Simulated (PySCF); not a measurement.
## A small calculation by hand: chemical shift, span and skew from a shielding tensor

B(H)2(F)(OH2) (BFH₄O), SMILES BF.O (of its parts, which are bonded in the computed structure), neutral, multiplicity 1. Atoms are numbered in the order given.

```xyz
7

B     -0.6712     0.3189     0.0000
H     -1.2755     0.2622     1.0416
H     -1.2755     0.2622    -1.0416
F      0.4224     1.1587     0.0000
O      0.0943    -1.2495     0.0000
H      0.6753    -1.2755     0.7746
H      0.6753    -1.2755    -0.7746
```

Geometry optimised at r2SCAN-D4/def2-TZVP.

GIAO shieldings from HF/pcSseg-2 (PySCF), non-relativistic, no solvent. The symmetric part of the tensor of F4 has the principal values 275.5, 328.1, 514.3 ppm. The same nucleus in CFCl3 has σ = 237.3 ppm at this level (PySCF, at its B3LYP-D3(BJ)/def2-TZVP geometry).

Q: Work out the isotropic shielding, the ¹⁹F shift against CFCl3, the span and the skew.

A: 
σ(iso) = (σ11 + σ22 + σ33)/3 = 372.6 ppm. δ = σ(ref) − σ(iso) = 237.3 − (372.6) = -135.3 ppm.
Span Ω = σ33 − σ11 = 238.8 ppm. Skew κ = 3(σ(iso) − σ22)/Ω = 0.56. Tumbling in solution averages the tensor to δ; in a static solid the shielding alone would spread this spin-1/2 line over Ω.
